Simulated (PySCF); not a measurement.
Compound: Hf(CCH)4, C₈H₄Hf (singlet state).
Bonds: Hf1–C2, Hf1–C5, Hf1–C8, Hf1–C11, C2–C3, C5–C6, C8–C9, C11–C12. Hydrogens: H4 on C3; H7 on C6; H10 on C9; H13 on C12.

Computed by this run: PBE0-D3(BJ)/def2-SVP geometry optimisation, gas phase, def2 core potentials past Kr in PySCF 2.14.0; density fitting, grid level 1; the optimiser is geomeTRIC in internal coordinates, started from a GFN2-xTB structure with every atom displaced at random (about 0.03 Å).

Geometry at step 1:
```
atom  x, y, z in Å
Hf1     0.0279   -0.0305   -0.0090
C2     -0.0134    0.0074    2.1470
C3     -0.0521   -0.0026    3.3736
H4      0.0429   -0.0017    4.4464
C5      2.0482   -0.0166   -0.7648
C6      3.2157    0.0025   -1.1432
H7      4.2389   -0.0128   -1.4780
C8     -0.9545    1.7554   -0.7301
C9     -1.5773    2.7569   -1.0680
H10    -2.0960    3.6269   -1.4323
C11    -1.0638   -1.7536   -0.7101
C12    -1.6148   -2.7700   -1.1188
H13    -2.1711   -3.6133   -1.4903
```

Question: Give the atomic forces at this geometry.

Answer: 
```tsv
atom	Fx (eV/Å)	Fy (eV/Å)	Fz (eV/Å)
Hf1	-0.179	0.237	-0.085
C2	-0.092	-0.040	0.219
C3	0.364	0.028	0.037
H4	-0.201	-0.009	0.039
C5	0.278	-0.022	-0.020
C6	-0.004	-0.096	-0.013
H7	0.022	0.054	-0.013
C8	-0.095	0.029	0.083
C9	0.053	0.028	-0.211
H10	-0.051	0.049	0.084
C11	0.082	-0.195	-0.048
C12	-0.259	0.042	-0.078
H13	0.081	-0.106	0.007
```

The largest, 0.37 eV/Å, acts on C3; the rms over all components is 0.128 eV/Å. The forces sum to zero within rounding, as they must for an isolated molecule in no field.

Question: Give the force on C3 in Eh/bohr and in nN.

Answer: 0.367 eV/Å ÷ 51.422 = 0.00714 Eh/bohr, and 0.367 eV/Å × 1.602 = 0.59 nN.

Question: How far is this geometry from the end of the optimisation?

Answer: 0.039 eV above it, and 0.062 Å rms away after alignment. The bonds farthest from their final lengths, with half the difference of the two atoms' forces along the bond (positive lengthens):

```json
{"bond": "Hf1–C11", "now (Å)": "2.157", "final (Å)": "2.173", "force along bond (eV/Å)": "+0.10"}
{"bond": "Hf1–C2", "now (Å)": "2.157", "final (Å)": "2.173", "force along bond (eV/Å)": "+0.15"}
{"bond": "Hf1–C5", "now (Å)": "2.157", "final (Å)": "2.170", "force along bond (eV/Å)": "+0.20"}
{"bond": "Hf1–C8", "now (Å)": "2.162", "final (Å)": "2.175", "force along bond (eV/Å)": "-0.13"}
```

The angle farthest from its final value is C2–C3–H4, 173.1° against 179.7°.

Of the 4 listed bonds off by 0.010 Å or more, this force points towards the final length in 3.

The cost below is that of the whole optimisation. The run took 2.3 min on one thread of an Arm Neoverse V1 (shared host), and the process peaked at 0.63 GiB of memory.
